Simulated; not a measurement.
Question: These are the eigenvalues of the occupied orbitals of an atom or ion with whole-number occupations (Ry). Calculated with a radial shooting solver on a logarithmic mesh with Libxc functionals: Dirac Kohn-Sham, BLYP, spin-unpolarised, spherical densities, finite nucleus; Fermi nuclear charge, rms radius of each element as measured or else 0.836 A^(1/3) + 0.57 fm.

orbital  eigenvalue
1s1/2     -10356.68
2s1/2     -2315.770
2p1/2     -2257.789
2p3/2     -1867.117
3s1/2     -869.1156
3p1/2     -844.5865
3p3/2     -745.1688
3d3/2     -710.0282
3d5/2     -689.8452

Which element is it, and in what charge state? The configuration may be excited. Open shells, if any, fill j = l - 1/2 first.

Answer: Z = 98, californium, charge +74: Cf74+ in [Ar] 3d6. The list shows which subshells hold electrons but not how many an open one holds; the 1s level, -5178.3 hartree, gives Z - s = 101.8 by -(Z - s)^2/2, which with screening and relativity narrows Z to a few neighbours, and the depths of the outer levels then fix element, charge and occupations together.

The run behind this took 0.06 s of wall time on one thread (processor not recorded).
